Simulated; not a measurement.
Gas-phase electronic energies from the program, PBE0-D4/def2-TZVP geometries. CCSD(T)/CBS adds triple-zeta CCSD(T) − MP2 to the extrapolated MP2 energy (def2 sets, frozen cores). This one scheme is used for every species. DFT in def2-TZVPP. HSE06 is defined as in plane-wave codes. Elements past krypton have def2 core potentials. For Hf outer-core shells are correlated without core-valence functions, which leaves a few kJ/mol of doubt a bond. Each species was taken in one conformer, which may not be the lowest.

`CSC(C)C` + `[NH2][Hf]([Cl])([Cl])[Cl]` → `CC(C)[NH][Hf]([Cl])([Cl])[Cl]` + CH₃SH  (substitution at a C–S bond)

| level | ΔE (kcal/mol) | difference from CCSD(T)/CBS |
| --- | --- | --- |
| PBE-D4 | 3.9 | 0.7 |
| revPBE-D4 | 4.2 | 1.0 |
| BLYP-D4 | 3.6 | 0.4 |
| HSE06-D4 | 3.7 | 0.5 |
| BHLYP-D4 | 2.9 | -0.3 |
| B2PLYP | 3.4 | 0.2 |
| r2SCAN | 4.1 | 0.9 |
| r2SCAN0 | 4.0 | 0.8 |
| CAM-B3LYP | 3.6 | 0.4 |
| CCSD/CBS(def2) | 3.4 | 0.2 |
| CCSD(T)/CBS | 3.2 | 0 |

Largest T1 diagnostic among the species: 0.014.

In def2-TZVPP, CCSD(T) changes the Hartree–Fock value by −1.8 kcal/mol (the triples alone add −0.1 kcal/mol) and MP2 changes it by −1.1 kcal/mol. At CCSD(T), def2-SVP lies −5.5 kcal/mol from the extrapolated value and def2-TZVPP −1.6 kcal/mol. The D4 term adds −0.8 kcal/mol with B3LYP and −0.6 kcal/mol with PBE0; it sums over pairs of atoms, weighted by their polarisabilities, and B3LYP, whose exchange is more repulsive, gets the larger term.

B3LYP here is the variant with VWN-RPA as its local correlation; programs differ in this.

CCSD(T)/CBS has its own doubt, a few kJ/mol and more with outer-core shells, so smaller differences from it don't rank the levels.

Wall times of runs on species here (6 to 16 atoms): revPBE-D4/def2-TZVPP single point (4 runs), 0.3 to 11 s each on 4 to 5 threads, plus one NVIDIA H100 GPU for one of the runs; PBE0-D4/def2-TZVP vibrational analysis (4 runs), 7.5 s to 4.4 min each on 4 to 5 threads, plus one NVIDIA H100 GPU for one of the runs. They ran on various AMD EPYC, Arm Neoverse and Intel Xeon processors. The hosts and some GPUs were shared, so the times are rough. The program was a development build.
